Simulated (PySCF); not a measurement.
Working out the excitation energy of Po

Po [Xe] 4f14 5d10 6s2 6p4 (3P) → Po [Xe] 4f14 5d10 6s1 6p4 7s1 (5P). Computed with PySCF 2.14 in aug-cc-pwCVDZ-PP with ECP60MDF, with scalar relativity through the core potential. Frozen: nothing. Energies in hartree (1 hartree = 27.21139 eV):

| part | Po (lower) | Po (upper) |
| --- | --- | --- |
| UHF | -236.720641 | -236.148143 |
| MP2 opposite-spin | -0.309048 | -0.301901 |
| MP2 same-spin | -0.182420 | -0.176517 |

Problem. What does Hartree-Fock give?

Solution. (-236.148143) − (-236.720641) = 0.572498 hartree = 15.578 eV.

Problem. What do MP2 and SCS-MP2 (6/5 opposite-spin, 1/3 same-spin) give?

Solution. The opposite-spin parts differ by 0.194 eV and the same-spin parts by 0.161 eV. MP2: 15.578 + (0.194) + (0.161) = 15.933 eV. SCS-MP2: 15.578 + 1.2 × (0.194) + (0.161)/3 = 15.864 eV.

The upper state lies above the first ionisation limit, where it may autoionise and the basis confines it. A Rydberg-like electron needs more diffuse functions than a valence basis has.

A double-zeta basis recovers only part of the correlation energy.
